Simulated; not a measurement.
C17H40Si17⁺, a nanocrystal cut from wurtzite SiC (hydrogen-capped). Charge 1, multiplicity 2. Geometry PBE-D4/def2-SVP, that of the neutral singlet; atoms count from 1.

```xyz
74

C     4.019   -0.937   -1.524
Si    3.651    0.798   -2.172
Si    3.209    1.922    0.679
C     2.408    1.680   -1.038
Si    2.016    3.387   -1.774
C     0.726    4.278   -0.721
Si    2.456   -1.967   -1.242
C     1.593   -2.274   -2.912
Si    2.055   -0.806    1.640
C     2.162    1.058    1.996
C     1.254   -1.053   -0.072
Si    0.812    0.641   -0.836
Si   -0.127   -1.485   -2.940
C    -0.035    0.367   -2.528
Si    0.412    1.796    2.041
C    -0.394    1.557    0.329
Si   -0.837    3.248   -0.440
Si   -1.776    1.127   -2.538
C    -1.716    2.968   -2.105
Si    0.908   -3.548    2.574
C     1.010   -1.688    2.955
C     0.098   -3.766    0.865
Si   -0.346   -2.086    0.111
C    -1.180   -2.309   -1.595
Si   -0.725   -0.919    2.994
C    -0.651    0.943    3.360
C    -1.541   -1.171    1.288
Si   -1.988    0.516    0.511
Si   -2.942   -1.616   -1.568
C    -2.786    0.236   -1.203
Si   -2.400    1.689    3.380
C    -3.182    1.430    1.665
Si   -3.124   -2.202    1.495
C    -3.948   -2.462   -0.200
H     4.671   -1.472   -2.248
H     4.586   -0.855   -0.572
H     4.911    1.622   -2.268
H     3.081    0.696   -3.567
H     4.612    1.362    0.685
H     3.330    3.393    0.998
H     3.288    4.191   -1.873
H     1.485    3.224   -3.178
H     1.178    4.543    0.258
H     0.439    5.231   -1.216
H     2.841   -3.283   -0.608
H     2.214   -1.867   -3.738
H     1.484   -3.364   -3.095
H     3.451   -1.387    1.649
H     2.643    1.209    2.988
H    -0.768   -1.671   -4.294
H     0.567    0.869   -3.318
H     0.510    3.270    2.366
H    -1.748    3.988    0.511
H    -2.408    0.926   -3.894
H    -1.195    3.533   -2.907
H    -2.758    3.354   -2.060
H     2.294   -4.143    2.582
H     0.094   -4.240    3.638
H     1.491   -1.545    3.949
H     0.791   -4.302    0.183
H    -0.820   -4.383    0.955
H    -1.227   -3.399   -1.814
H    -1.552   -1.605    4.059
H    -0.176    1.097    4.355
H    -3.610   -1.832   -2.905
H    -3.805    0.684   -1.185
H    -2.318    3.159    3.708
H    -3.226    1.016    4.447
H    -3.445    2.410    1.216
H    -4.122    0.847    1.760
H    -2.787   -3.529    2.129
H    -4.067   -1.500    2.441
H    -4.036   -3.547   -0.423
H    -4.980   -2.051   -0.193
```

Single mean-field runs in def2-SVP are fitted with def2-universal-jkfit.

Problem. Estimate the Mulliken populations of the heavy atoms from the PBE0/def2-SVP orbitals of the program.

Solution. 
| atom | charge (e) | spin (α − β) |
| --- | --- | --- |
| C1 | -0.48 | 0.03 |
| Si2 | 0.44 | 0.00 |
| Si3 | 0.51 | 0.00 |
| C4 | -0.92 | 0.12 |
| Si5 | 0.44 | 0.00 |
| C6 | -0.48 | 0.03 |
| Si7 | 0.52 | 0.00 |
| C8 | -0.45 | 0.01 |
| Si9 | 0.60 | -0.01 |
| C10 | -0.66 | 0.05 |
| C11 | -0.85 | 0.13 |
| Si12 | 0.66 | -0.02 |
| Si13 | 0.53 | 0.01 |
| C14 | -0.59 | 0.01 |
| Si15 | 0.60 | -0.01 |
| C16 | -0.85 | 0.13 |
| Si17 | 0.52 | 0.00 |
| Si18 | 0.53 | 0.01 |
| C19 | -0.45 | 0.01 |
| Si20 | 0.47 | 0.00 |
| C21 | -0.67 | 0.06 |
| C22 | -0.41 | 0.02 |
| Si23 | 0.59 | 0.01 |
| C24 | -0.61 | 0.03 |
| Si25 | 0.61 | -0.02 |
| C26 | -0.67 | 0.06 |
| C27 | -0.90 | 0.09 |
| Si28 | 0.59 | 0.01 |
| Si29 | 0.53 | 0.00 |
| C30 | -0.61 | 0.03 |
| Si31 | 0.47 | 0.00 |
| C32 | -0.41 | 0.02 |
| Si33 | 0.45 | 0.02 |
| C34 | -0.48 | 0.03 |
Mulliken values depend strongly on the basis.

Problem. Where does the spin sit?

Solution. Summed by element: C 0.86, Si -0.03, H 0.17, of 1 unpaired in all. Largest on single atoms: C11 0.13, C16 0.13, C4 0.12.

Problem. And the Mayer bond orders between heavy atoms (over 0.3, the first 40 of 48)?

Solution. C1–Si2 0.97 (1.89 Å); C1–Si7 0.98 (1.89 Å); Si2–C4 0.85 (1.90 Å); Si3–C4 0.86 (1.91 Å); Si3–C10 0.91 (1.89 Å); C4–Si5 0.85 (1.90 Å); C4–Si12 0.87 (1.91 Å); Si5–C6 0.97 (1.89 Å); C6–Si17 0.98 (1.89 Å); Si7–C8 0.99 (1.90 Å); Si7–C11 0.84 (1.91 Å); C8–Si13 0.97 (1.89 Å); Si9–C10 0.92 (1.90 Å); Si9–C11 0.90 (1.91 Å); Si9–C21 0.92 (1.90 Å); C10–Si15 0.92 (1.90 Å); C11–Si12 0.90 (1.91 Å); C11–Si23 0.84 (1.91 Å); Si12–C14 1.03 (1.91 Å); Si12–C16 0.90 (1.91 Å); Si13–C14 0.91 (1.90 Å); Si13–C24 0.90 (1.90 Å); C14–Si18 0.91 (1.90 Å); Si15–C16 0.90 (1.91 Å); Si15–C26 0.92 (1.90 Å); C16–Si17 0.84 (1.91 Å); C16–Si28 0.84 (1.91 Å); Si17–C19 0.99 (1.90 Å); Si18–C19 0.97 (1.89 Å); Si18–C30 0.90 (1.90 Å); Si20–C21 0.89 (1.90 Å); Si20–C22 0.93 (1.90 Å); C21–Si25 0.93 (1.90 Å); C22–Si23 1.07 (1.89 Å); Si23–C24 0.99 (1.91 Å); Si23–C27 0.88 (1.91 Å); C24–Si29 0.92 (1.89 Å); Si25–C26 0.93 (1.90 Å); Si25–C27 0.89 (1.91 Å); C26–Si31 0.89 (1.90 Å).
